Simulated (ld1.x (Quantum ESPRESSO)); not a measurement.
## Plane-wave convergence, TM potential for H (Z = 1)

* Element: H
* Generator: ld1.x (Quantum ESPRESSO) 7.5
* Type: norm-conserving Troullier–Martins (Kleinman–Bylander form)
* Functional: PBE
* Relativity: non-relativistic
* Frozen core: none
* Valence charge: 1
* Reference configuration: 1s1
* Partial waves: 1s (bound): rc 0.85 bohr; 2p channel at -0.2 Ry: rc 0.56 bohr
* Local potential: the p channel
* Core correction: none

The pseudo-atom Hamiltonian at the reference potential is diagonalised in spherical Bessel functions j_l(qr) that vanish at 20 bohr, with q² up to the cutoff. All-electron valence levels (Ry): 1s -0.4772.

Q: How do the lowest levels (Ry) of each channel move with the cutoff, and are there ghosts?

A:

| cutoff (Ry) | s #1 | p #1 | p #2 | d #1 | d #2 | f #1 | Σ f·Δε (mRy) |
| --- | --- | --- | --- | --- | --- | --- | --- |
| 8 | -0.4158 | 0.0294 | 0.1001 | 0.0773 | 0.1847 | 0.1194 | 61.3 |
| 10 | -0.4289 | 0.0294 | 0.1001 | 0.0773 | 0.1847 | 0.1194 | 48.3 |
| 15 | -0.4471 | 0.0294 | 0.1000 | 0.0773 | 0.1847 | 0.1194 | 30.0 |
| 21 | -0.4608 | 0.0294 | 0.1000 | 0.0773 | 0.1847 | 0.1194 | 16.4 |
| 25 | -0.4644 | 0.0294 | 0.1000 | 0.0773 | 0.1847 | 0.1194 | 12.7 |
| 30 | -0.4686 | 0.0294 | 0.1000 | 0.0773 | 0.1847 | 0.1194 | 8.6 |
| 40 | -0.4735 | 0.0294 | 0.1000 | 0.0773 | 0.1847 | 0.1194 | 3.6 |
| 50 | -0.4756 | 0.0294 | 0.1000 | 0.0773 | 0.1847 | 0.1194 | 1.6 |
| 55 | -0.4761 | 0.0294 | 0.1000 | 0.0773 | 0.1847 | 0.1194 | 1.1 |
| 60 | -0.4764 | 0.0294 | 0.1000 | 0.0773 | 0.1847 | 0.1194 | 0.7 |
| 80 | -0.4770 | 0.0294 | 0.1000 | 0.0773 | 0.1847 | 0.1194 | 0.2 |
| 400 | -0.4772 | 0.0294 | 0.1000 | 0.0773 | 0.1847 | 0.1194 | 0.0 |

Result: no extra level below or beside the all-electron valence levels (s, p, d, f tested); 10 mRy is reached at 30 Ry and 1 mRy at 60 Ry.

The run behind this took 0.18 s on one thread (processor not recorded).
